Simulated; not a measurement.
Basis-set extrapolation for C3H2F4, SMILES `C=C(F)C(F)(F)F` (PBE0-D4/def2-TZVP geometry, frozen core). Multiplicity 1, RHF reference.

|  | def2-TZVPP | def2-QZVPP |
| --- | --- | --- |
| HF | -512.725984 | -512.747996 |
| MP2 correlation | -1.456386 | -1.584006 |
| CCSD(T) correlation | -1.524604 | not run |

Energies in hartree. Use E(X) = E(∞) + A·exp(−7.88·√X) for Hartree–Fock and E(X) = E(∞) + B·X^(−2.97) for correlation, with X = 3 and 4, and add CCSD(T) minus MP2 of the smaller set to the MP2 limit.

Q: What is the CCSD(T) energy at the basis-set limit?

A: HF limit: -512.747996 + (-0.022012) × 0.13774 = -512.75103. MP2 limit: -1.584006 + (-0.127620) × 0.74074 = -1.67854. Higher-order term: -1.524604 − (-1.456386) = -0.06822. Total: -514.49779 hartree, 155.1 kcal/mol below CCSD(T)/def2-TZVPP.

Wall times of runs on this molecule (9 atoms): PBE0-D4/def2-TZVPP single point, 2.5 s; CCSD(T)/def2-TZVPP single point, 3.3 min. They ran on 4 threads (processor not recorded). The program was a development build.
